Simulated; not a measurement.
CClF2NOSi, SMILES F[Si](Cl)(N=C=O)F.

Geometry: B3LYP-D3(BJ)/def2-SVP. One conformer was computed; it need not be the lowest.

Two levels are set side by side: PBE/def2-SVPD and PBE0/def2-SVPD. Energy differences of separate SCF runs at the same geometry; the states with an electron removed or added have multiplicity 2 and 2. Differences are taken from unrounded values.

```csv
quantity,PBE0
vertical ionisation energy (eV),11.89
vertical singlet–triplet gap (eV),6.65
```

Task: What does PBE give, and how far is it from PBE0? (An estimate is asked for; the answer gives what the named calculation found.)

Result: 
| quantity | PBE | PBE minus PBE0 |
|---|---|---|
| vertical ionisation energy (eV) | 11.40 | -0.49 |
| vertical singlet–triplet gap (eV) | 6.46 | -0.19 |
